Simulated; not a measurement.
A structure relaxed at r2SCAN-D4/def2-SVP, charge 0, singlet:

```csv
atom,x (Å),y (Å),z (Å)
Ga1,0.141,-0.277,-0.451
P2,-0.537,1.059,1.716
H3,-1.592,2.012,1.670
H4,0.414,1.890,2.371
H5,-0.983,0.365,2.875
C6,2.094,-0.382,-0.043
C7,2.439,-1.170,1.223
H8,2.515,0.639,0.010
H9,2.586,-0.850,-0.917
H10,3.525,-1.213,1.424
H11,1.971,-0.730,2.124
H12,2.079,-2.211,1.165
C13,-0.497,1.089,-1.761
C14,0.231,2.434,-1.685
H15,-1.587,1.232,-1.643
H16,-0.373,0.656,-2.772
H17,-0.141,3.169,-2.422
H18,0.125,2.906,-0.690
H19,1.314,2.320,-1.860
C20,-1.004,-1.875,-0.091
C21,-2.507,-1.588,-0.061
H22,-0.682,-2.353,0.853
H23,-0.783,-2.620,-0.879
H24,-3.116,-2.489,0.139
H25,-2.772,-0.851,0.721
H26,-2.859,-1.165,-1.017
```

Problem. Give its formula, name or SMILES and point group.

Solution. Ga(PH3)Et3 (C6H18GaP). Point group C3 (tolerance 0.1 Å).

Problem. Summarise the bond lengths by kind (pairs closer than 1.2 times the sum of covalent radii, bridged metal pairs left out).

Solution. 3 × C–C 1.53 Å; 3 × C–Ga 2.00 Å; 1 × Ga–P 2.63 Å; 15 × C–H 1.10 to 1.11 Å; 3 × H–P 1.42 Å.

Timing: the r2SCAN-D4/def2-SVP relaxation behind this (26 atoms in its input) took 18 s (wall time) on 4 threads of Intel Xeon Platinum 8488C. The command was `dft run in.yaml --threads 4 --pin off --events-out ev --progress --plain --max-ram 6963MiB`. The host was shared, and the program was a development build.
